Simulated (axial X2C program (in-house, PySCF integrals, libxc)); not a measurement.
# LiAt⁻: cheaper levels and CCSD(T), two-component

All values were computed with an axial X2C code built on PySCF integrals. Two-component (2c) means X2C with spin–orbit coupling and atomic mean-field two-electron Coulomb and Gaunt terms. Basis: At dyall-acv3z [13s15p11d6f1g], Li dyall-av3z [9s9p3d] (cores contracted in-house); Gaussian nuclei, density fitting, unrestricted open shells. Masses: At 209.987 u, Li 7.016 u.

State: Ω = 1/2 (⟨Sz⟩ = 0.50, ⟨Lz⟩ = 0.00 at HF); fragments At- + Li.

```
level  Re (Å)  ωe (cm⁻¹)  De (eV)
 PBE0   2.663      323.4     1.17
   HF   2.709      311.2     1.04
  MP2   2.703      314.3     1.12
 CCSD   2.700      315.5     1.15
  PBE   2.674      317.1     1.16
```

Correlated methods: 9 electrons correlated (number of frozen shells: At 5 s, 4 p, 3 d, 1 f; Li 1 s), 255 virtual spin orbitals or spinors in MP2, 90 natural virtuals in coupled cluster.

CCSD(T), same Hamiltonian and basis:

Re = 2.702 Å, ωe = 314.5 cm⁻¹, De = 1.15 eV; T1 = 0.010 (Lee–Taylor normalisation).

Question: Give the differences from CCSD(T) in the columns below.

Answer: 

```csv
level,ΔRe (Å),Δωe (cm⁻¹),ΔDe (eV)
PBE0,-0.039,9,0.02
HF,0.007,-3,-0.11
MP2,0.001,0,-0.03
CCSD,-0.002,1,0.00
PBE,-0.028,3,0.01
```

One determinant describes the state; a PBE0 search over occupations chose it and may have missed a lower one. Dissociation energies refer to the lowest single-determinant-based atoms at the same level and basis. Density functionals use the spin component along the axis (collinear). CCSD and (T) use frozen natural virtuals with an MP2 correction for the truncation; (T) itself is uncorrected, so its De runs slightly low. The highest occupied level of some functionals is positive through self-interaction error; at Hartree–Fock it is bound. With the outer-core shells frozen, correlated bond lengths of heavy atoms tend to come out a few hundredths of an ångström too long. Hartree–Fock gets electron affinities wrong, so its lowest charge split need not be the true one.

Timing: 5 timed runs behind this (inputs of 2 atoms) took 12 to 41 s of wall time each (median 28 s), on one thread of Arm Neoverse V1. The hosts were shared, so the times are rough.
